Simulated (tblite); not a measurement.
C4H11N3.
Atom-mapped SMILES: `[H]/[N:1]=[CH:2]/[CH:3]([CH2:4][NH2:5])[CH2:6][NH2:7]` (hydrogens: H8 on N1; H9 on C2; H10 on C3; H11, H12 on C4; H13, H14 on N5; H15, H16 on C6; H17, H18 on N7)

Computed with GFN2-xTB (tblite), gas phase: nudged elastic band of 9 images (0 to 8), spring 0.2 eV/Å², climbing image at the end, force threshold 0.05 eV/Å. The top image wasn't refined or checked by frequencies; at this threshold it can lie a kcal/mol or more above the true saddle point of the method.

Path: rotation about C3–C4 (sp3 CH carbon, sp3 carbon bound to nitrogen), followed by the dihedral C2–C3–C4–N5, from -70° to 73°. Start geometry (image 0):
```
atom  x, y, z in Å
N1      0.536    1.901    1.574
C2     -0.152    0.876    1.337
C3     -0.139    0.265   -0.022
C4      1.061   -0.724   -0.084
N5      2.357   -0.093   -0.088
C6     -1.451   -0.453   -0.344
N7     -1.423   -0.948   -1.710
H8      0.520    2.232    2.536
H9     -0.739    0.327    2.089
H10     0.043    1.051   -0.763
H11     1.014   -1.398    0.776
H12     0.953   -1.319   -0.993
H13     2.441    0.531    0.710
H14     2.463    0.478   -0.921
H15    -2.292    0.236   -0.148
H16    -1.564   -1.317    0.318
H17    -1.367   -0.171   -2.361
H18    -2.270   -1.465   -1.918
```

The first guess turns that dihedral rigidly in even steps and adds one set of random displacements (0.04 Å standard deviation a coordinate) to every inner image. Energies of the images above image 0 (eV) in the early part of the optimisation:

```csv
iteration,1,2,3,4,5,6,7,8
0,0.879,0.947,1.021,1.068,1.072,1.045,1.037,0.086
10,0.086,0.185,0.263,0.295,0.269,0.209,0.180,0.086
20,0.046,0.139,0.213,0.244,0.217,0.158,0.130,0.086
30,0.043,0.136,0.209,0.240,0.213,0.154,0.126,0.086
40,0.042,0.133,0.206,0.237,0.211,0.152,0.124,0.086
50,0.038,0.121,0.192,0.225,0.202,0.146,0.117,0.086
```

Problem. Where does the band end, and how far was the first guess from it?

Solution. Final energies, images 1 to 8: 0.031, 0.096, 0.164, 0.205, 0.187, 0.136, 0.104, 0.086 eV. The highest point drops from 1.07 eV (image 5) to 0.205 eV (image 4), by 0.87 eV. Image 4 moved by 0.09 Å rms, its dihedral from -6° to 0°. The end images are fixed. The true force on the top image ends at 0.030 eV/Å, and the largest on any image at 0.05 eV/Å; away from the top, the method drives only the force across the path to zero. The last saved iteration is 70.

The cost below is that of the whole band run. The run took 13 s of wall time on an Intel Xeon at 2.50 GHz with one thread, on a shared host, and the process peaked at 0.18 GiB of memory.
